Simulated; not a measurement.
Program: an electronic-structure code. Geometries: PBE0-D4/def2-TZVP. ΔE: electronic, gas phase. CCSD(T)/CBS is the MP2 limit (def2-TZVPP, def2-QZVPP) plus CCSD(T) − MP2 in def2-TZVPP, frozen cores. Double bonds are as drawn, so ΔE can hold a change between cis and trans. DFT in def2-TZVPP. For Se outer-core shells are correlated without core-valence functions, which leaves a few kJ/mol of doubt a bond. Scalar relativity is left out up to krypton. Each species was taken in one conformer, which may not be the lowest. Close contacts that the SMILES don't draw, and that count in the energies: Cl···B 2.23 Å in `B/C(C)=C(/B)Cl`.

`B/C(C)=C(/B)Cl` + `CC(O)[SeH]` → `B[Se]C(C)O` + `B/C(C)=C/Cl`  (ligand exchange at a B–C bond)

```
             level  ΔE (kcal/mol)
            PBE-D4          -22.7
         r2SCAN-D4          -23.7
           ωB97X-V          -23.0
            B2PLYP          -25.2
    MP2/def2-TZVPP          -26.4
CCSD(T)/def2-TZVPP          -25.5
     HF/def2-QZVPP          -25.8
      HF/CBS(def2)          -25.8
```

(1) What does CCSD(T)/CBS give? (An estimate is asked.)

Largest T1 diagnostic among the species: 0.013.

Answers

(1) Computed: -25.2 kcal/mol. The listed levels differ from it by 2.5, 1.5, 2.2, 0.0, -1.2, -0.3, -0.6, -0.6 kcal/mol.

The D4 term adds +0.8 kcal/mol with B3LYP and +0.4 kcal/mol with PBE0; it sums over pairs of atoms, weighted by their polarisabilities, and B3LYP, whose exchange is more repulsive, gets the larger term.

B3LYP here is the variant with VWN-RPA as its local correlation; programs differ in this.

CCSD(T)/CBS has its own doubt, a few kJ/mol and more with outer-core shells, so smaller differences from it don't rank the levels.

Wall-clock times of runs on species here (10 to 13 atoms): PBE-D4/def2-TZVPP single point (4 runs), 1.6 to 3.7 s each; PBE0-D4/def2-TZVPP single point (4 runs), 1.9 to 4.3 s each; r2SCAN-D4/def2-TZVPP single point (4 runs), 2.4 to 7 s each; MP2/def2-QZVPP single point (4 runs), 16 to 35 s each; PBE0-D4/def2-TZVP relaxation (4 runs), 17 s to 4 min each; CCSD(T)/def2-TZVPP single point (4 runs), 43 s to 15 min each. They ran on 4 threads of various Arm Neoverse and Intel Xeon processors. The hosts were shared with other jobs. The program was a development build.
